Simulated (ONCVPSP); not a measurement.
# Plane-wave convergence, ONCV potential for actinium (Ac)

```
Element                 : Ac
Generator               : ONCVPSP 4.0.1
Type                    : optimised norm-conserving Vanderbilt (ONCV)
Functional              : PBE
Relativity              : scalar-relativistic
Frozen core             : [Rn]
Valence charge          : 3
Reference configuration : 6d1 7s1.75 7p0.25
Partial waves           : 7s: rc 3.45 bohr, ncon 4, nbas 9, qcut 1.6 1/bohr, 2 projectors, debl 1.1 Ha; 7p: rc 4.00 bohr, ncon 4, nbas 7, qcut 2.3 1/bohr, 1 projector; 6d: rc 3.95 bohr, ncon 3, nbas 7, qcut 3.7 1/bohr, 2 projectors, debl 2.9 Ha; f scattering state at 0.11 Ha: rc 3.65 bohr, ncon 4, nbas 7, qcut 3.1 1/bohr, 3 projectors, debl 1.2 Ha
Local potential         : polynomial inside 2.95 bohr (lpopt 5, dvloc0 0 Ha)
Core correction         : none
```

In the f channel the program set the typed energies aside and used -0.010, 1.190, 2.390 Ha.

Task: For each optimised wave give the share of its norm inside rc, the residual kinetic energy above qcut (Ha) and the cutoffs (Ha) for errors of 10, 1, 0.1 and 0.01 mHa per electron.

Result:

```csv
wave,norm inside rc,residual KE,10 mHa,1 mHa,0.1 mHa,0.01 mHa
7s,0.285,1.7e-03,0.8,1.7,6.2,16.7
s projector 2,0.168,1.5e-01,3.2,7.3,17.5,26.1
7p,0.132,2.8e-04,0.2,1.3,6.3,9.3
6d,0.684,4.2e-08,2.7,3.8,4.7,5.4
d projector 2,0.224,8.6e-05,4.8,5.7,7.5,17.2
f projector 1,0.882,3.8e-02,9.4,14.8,21.0,not reached
f projector 2,0.249,2.8e-01,16.5,19.9,25.0,34.5
f projector 3,0.233,9.6e-01,10.0,16.6,21.6,30.7
```

The occupied waves need 3.8 Ha and 6.3 Ha for 1 and 0.1 mHa. The cutoffs count occupied waves only; projector 2 of the f channel, the hardest unoccupied one, needs 20 Ha at the loose tolerance. Note: ghosts flagged at negative energy: p at -4.8 eV; GHOST(+) flagged for s at 3.9 eV. A true bound ghost makes a file unfit for plane-wave use. 2 of 4 tests not solved or not reliable.

The ONCVPSP run behind this needed 9.2 s of wall time on one thread (processor not recorded).
